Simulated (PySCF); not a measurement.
Isomers of C5H8Si, mass 96.040 u with the commonest isotopes. Method used: PySCF 2.14.0, PBE0-D3(BJ)/def2-SVP geometry optimisation, gas phase. One conformer each, none proved a minimum here; rigid rotors.

**Question.** Order these by rotational constant A, smallest first.
A. `[CH2:1]=[CH:2][Si@H:3]1[CH:4]=[CH:5][CH2:6]1` with C1–C2–Si3–C4 134°
B. `[CH:1]#[C:2][CH2:3][SiH:4]1[CH2:5][CH2:6]1` with C2–C3–Si4–C5 152°
C. `C=CC#CC[SiH3]`
D. `C#C[C@]1(C)C[SiH2]1`
E. `[CH:1]#[C:2][C:3](=[CH2:4])[SiH2:5][CH3:6]` with C2–C3–Si5–C6 -57°
F. `C1=CC=C[SiH]1C`
G. `C(=C(\C#C)[SiH3])/C`
H. `[CH:1]#[C:2]/[CH:3]=[CH:4]/[SiH2:5][CH3:6]` with C3–C4–Si5–C6 123°

**Answer.** G (3571 MHz), E (3674 MHz), D (4160 MHz), F (5370 MHz), A (7724 MHz), B (8163 MHz), C (8996 MHz), H (11283 MHz).

**Question.** Order these by rotational constant C, largest first.
A. `C[SiH]1C=CC=C1`
B. `[CH:1]#[C:2][C:3](=[CH2:4])[SiH2:5][CH3:6]` with C2–C3–Si5–C6 -57°
C. `C=CC#CC[SiH3]`
D. `[CH2:1]=[CH:2][Si@H:3]1[CH:4]=[CH:5][CH2:6]1` with C1–C2–Si3–C4 134°
E. `C#C/C([SiH3])=C/C`
F. `[CH:1]#[C:2]/[CH:3]=[CH:4]/[SiH2:5][CH3:6]` with C3–C4–Si5–C6 123°
G. `C#C[C@]1(C)C[SiH2]1`

**Answer.** A (1953 MHz), G (1872 MHz), D (1615 MHz), B (1518 MHz), E (1378 MHz), F (984.2 MHz), C (950.8 MHz).

**Question.** Order these by dipole moment, smallest first.
A. `C=CC#CC[SiH3]`
B. `C#C/C([SiH3])=C/C`
C. `C#C[C@]1(C)C[SiH2]1`
D. `[CH:1]#[C:2]/[CH:3]=[CH:4]/[SiH2:5][CH3:6]` with C3–C4–Si5–C6 123°

**Answer.** A (0.52 D), D (0.76 D), C (0.98 D), B (1.34 D).

| SMILES | point group | Ia (u·Å²) | Ib (u·Å²) | Ic (u·Å²) | κ | μa (D) | μb (D) | μc (D) |
| --- | --- | --- | --- | --- | --- | --- | --- | --- |
| C=CC#CC[SiH3] | C1 | 56.18 | 504.67 | 531.52 | -0.99 | 0.35 | 0.36 | 0.15 |
| C#C/C=C/[SiH2]C | C1 | 44.79 | 492.37 | 513.51 | -0.99 | 0.28 | 0.71 | 0.03 |
| C#C[C@]1(C)C[SiH2]1 | C1 | 121.48 | 217.68 | 269.99 | -0.61 | 0.96 | 0.20 | 0.00 |
| C#CC(=C)[SiH2]C | C1 | 137.54 | 235.79 | 332.94 | -0.42 | 0.20 | 0.15 | 0.56 |
| C=C[Si@H]1C=CC1 | – | 65.43 | 289.63 | 312.98 | -0.96 | 0.23 | 0.21 | 0.44 |
| C#C/C([SiH3])=C/C | – | 141.53 | 234.16 | 366.66 | -0.29 | 1.04 | 0.84 | 0.00 |
| C[SiH]1C=CC=C1 | Cs | 94.11 | 204.87 | 258.72 | -0.70 | 0.18 | 0.00 | 0.59 |
| C#CC[SiH]1CC1 | C1 | 61.91 | 347.55 | 366.26 | -0.98 | 0.33 | 0.45 | 0.24 |

Run times: 8 timed runs behind this (PBE0-D3(BJ)/def2-SVP geometry optimisation; inputs of 14 atoms) took 34 to 83 s of wall time each (median 45 s), on one thread of various Arm Neoverse and Intel Xeon processors. The hosts were shared, so the times are rough.
